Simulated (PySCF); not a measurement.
C₂H₅BF₂N₂.
Atom-mapped SMILES: `[N:1]#[C:2][C:3]([F:4])([F:5])[BH2-:6][NH3+:7]` (hydrogens: H8, H9 on B6; H10, H11, H12 on N7)
Bond orders are those of one Lewis drawing.

Method: PBE0-D3(BJ)/def2-SVP geometry optimisation, gas phase (PySCF); density fitting, grid level 1; the optimiser is geomeTRIC in internal coordinates, started from a GFN2-xTB structure with every atom displaced at random (about 0.01 Å).

Step 1: E = -11224.9094 eV
```
atom  x, y, z in Å  |  force x, y, z in eV/Å
N1      3.3799   -0.2157   -0.3167   -0.451  -0.093   0.005
C2      2.2520   -0.3852   -0.1092    0.406   0.131   0.070
C3      0.8142   -0.5146    0.1866   -0.007  -0.008  -0.520
F4      0.6537   -0.5686    1.5407    0.041  -0.025   0.403
F5      0.3846   -1.7385   -0.2763    0.085  -0.175   0.123
B6     -0.1369    0.6186   -0.4585   -0.101   0.083  -0.157
N7     -1.5649    0.2201    0.1858    0.037  -0.062   0.131
H8     -0.2248    0.4527   -1.6648    0.020   0.105   0.071
H9      0.1192    1.7560   -0.1096    0.046  -0.031   0.031
H10    -2.3239    0.8101   -0.1494   -0.030   0.030  -0.055
H11    -1.7813   -0.7570   -0.0303   -0.027   0.051  -0.041
H12    -1.5155    0.2983    1.2057   -0.020  -0.006  -0.061
```

Step 2: E = -11224.9266 eV
```
atom  x, y, z in Å  |  force x, y, z in eV/Å
N1      3.3696   -0.2041   -0.3544    0.003  -0.024  -0.054
C2      2.2521   -0.3806   -0.1184    0.012   0.078   0.055
C3      0.8212   -0.5262    0.1947   -0.076  -0.091  -0.191
F4      0.6912   -0.5613    1.5615   -0.038   0.063   0.111
F5      0.4155   -1.7751   -0.2271    0.008   0.094   0.047
B6     -0.1399    0.6116   -0.4513   -0.005  -0.111  -0.002
N7     -1.5799    0.2244    0.1754    0.064  -0.045   0.025
H8     -0.2242    0.4714   -1.6577    0.026   0.046   0.003
H9      0.1322    1.7397   -0.0861    0.027  -0.025   0.035
H10    -2.3233    0.8337   -0.1642    0.009   0.008  -0.014
H11    -1.8132   -0.7426   -0.0640   -0.020   0.011  -0.019
H12    -1.5451    0.2852    1.1956   -0.010  -0.003   0.004
```

Step 3: E = -11224.9326 eV
```
atom  x, y, z in Å  |  force x, y, z in eV/Å
N1      3.3569   -0.2040   -0.3902    0.118   0.007  -0.062
C2      2.2461   -0.3761   -0.1260   -0.114  -0.007   0.075
C3      0.8187   -0.5263    0.2020   -0.005  -0.069   0.005
F4      0.6963   -0.5305    1.5754   -0.005   0.020  -0.049
F5      0.4141   -1.7825   -0.1910    0.006   0.093   0.035
B6     -0.1371    0.6059   -0.4459   -0.015  -0.060   0.010
N7     -1.5805    0.2176    0.1683    0.006   0.008  -0.041
H8     -0.2128    0.4875   -1.6538    0.014   0.015  -0.021
H9      0.1477    1.7242   -0.0622   -0.015   0.001   0.025
H10    -2.3140    0.8407   -0.1692    0.009  -0.001   0.012
H11    -1.8240   -0.7410   -0.0925   -0.004  -0.004  -0.003
H12    -1.5551    0.2608    1.1894    0.005  -0.002   0.015
```

Task: Estimate the geometry and energy of step 4. (The exact step hangs on the optimiser's Hessian estimate; all steps are aligned on step 3, rigid shifts and turns removed.)

Result: E = -11224.9344 eV, largest force 0.075 eV/Å
```
atom  x, y, z in Å  |  force x, y, z in eV/Å
N1      3.3522   -0.2147   -0.4171    0.021  -0.001  -0.019
C2      2.2448   -0.3775   -0.1296   -0.012  -0.009   0.023
C3      0.8195   -0.5229    0.2090    0.011  -0.001   0.074
F4      0.7026   -0.5078    1.5835    0.009   0.010  -0.048
F5      0.4113   -1.7808   -0.1638   -0.014   0.001  -0.012
B6     -0.1362    0.6047   -0.4418   -0.004  -0.004  -0.006
N7     -1.5815    0.2121    0.1611   -0.009   0.000  -0.036
H8     -0.2039    0.5011   -1.6519    0.012  -0.001  -0.010
H9      0.1468    1.7185   -0.0435   -0.023   0.010   0.009
H10    -2.3107    0.8426   -0.1716    0.003   0.002   0.014
H11    -1.8284   -0.7418   -0.1134    0.001  -0.005   0.006
H12    -1.5603    0.2428    1.1831    0.006  -0.002   0.005
```

The energy changes by -0.0019 eV. The first-order estimate −F·Δx gives -0.0029 eV and the mean of the old and new forces, exact on a quadratic surface, -0.0019 eV. The step makes an angle of 79° with the force vector and moves no atom by more than 0.029 Å.

The cost below is that of the whole optimisation. Time: 33 s wall; peak memory 0.52 GiB. Hardware: one thread of an Intel Xeon 6975P-C, on a shared host.
